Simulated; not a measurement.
FNa, triplet, at the geometry of the source list (a higher spin typed on purpose: for a closed-shell molecule this is an excited state).

The input:
Input:
```yaml
crystal:
  periodic: [false, false, false]
  atoms:
    - {symbol: Na, position_ang: [-0.46820000, -0.38610000, -0.63250000]}
    - {symbol: F, position_ang: [0.46820000, 0.38610000, 0.63250000]}
basis:
  gaussian:
    orbitals: cc-pVDZ
hamiltonian:
  xc: {name: SVWN5}
magnetization: {spin_polarized: true, initial_magnetization: 2}
```

Question: What does this run give for the total energy, number of basis functions, <S^2>?

Answer: 
```
Property                          Value
-------------------------  ------------
total energy               -260.4598 Eh
number of basis functions            32
<S^2>                             2.001
```
